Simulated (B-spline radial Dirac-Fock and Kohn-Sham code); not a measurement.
Method: ΔSCF Dirac-Fock with Breit, self-energy and vacuum polarisation, finite nucleus, configuration average. Computed with an atomic code on a B-spline grid. Correlation and solid-state effects are left out.

Question: Identify the element and charge state from the binding energies below (tabulated ground configuration; the least bound level is included).

```
level  binding energy (eV)
   L2              17375.8
   L3              15901.5
   M1               7365.8
```

Answer: Re⁶⁴⁺: Z = 75 with 11 electrons, [Ne] 3s1.

Question: Identify the element and charge state from the binding energies below (tabulated ground configuration; the least bound level is included).

```
level  binding energy (eV)
   1s              41612.1
   2s               8821.5
2p3/2               8049.6
   3s               3446.1
   3p               3256.9
```

Answer: La⁴²⁺: Z = 57 with 15 electrons, [Ne] 3s2 3p3. The hydrogen-like estimate √(E/Ry) = 55.3 for the K level lies 1.7 below Z (screening lowers it, relativity raises it); the outermost level, at 3256.9 eV, fixes the charge.

Question: Identify the element and charge state from the binding energies below (tabulated ground configuration; the least bound level is included).

```
level  binding energy (eV)
    K              64086.4
   L3              10028.6
   M2               3056.7
   M5               2378.0
   N3               1072.9
   N5                895.7
 N6,7                710.1
```

Answer: Lu²⁴⁺: Z = 71 with 47 electrons, [Kr] 4d10 4f1. The hydrogen-like estimate √(E/Ry) = 68.6 for the K level lies 2.4 below Z (screening lowers it, relativity raises it); the outermost level, at 710.1 eV, fixes the charge.

Question: An atom or ion in its tabulated ground configuration has these computed binding energies (the last is its least bound level). Which is it?

```
level  binding energy (eV)
    K              85723.1
   L1              19177.4
   L2              18598.0
   M1               7567.3
 M2,3               7020.0
```

Answer: Au⁶²⁺: Z = 79 with 17 electrons, [Ne] 3s2 3p5. The hydrogen-like estimate √(E/Ry) = 79.4 for the K level lies 0.4 above Z (screening lowers it, relativity raises it); the outermost level, at 7020.0 eV, fixes the charge.

Question: An atom or ion in its tabulated ground configuration has these computed binding energies (the last is its least bound level). Which is it?

```
level  binding energy (eV)
   L3              15961.6
   M2               4753.5
   M3               4013.3
   M4               3462.5
   N4                771.0
   N5                735.6
 P2,3                94.65
```

Answer: Ac⁷⁺: Z = 89 with 82 electrons, [Xe] 4f14 5d10 6s2 6p2.
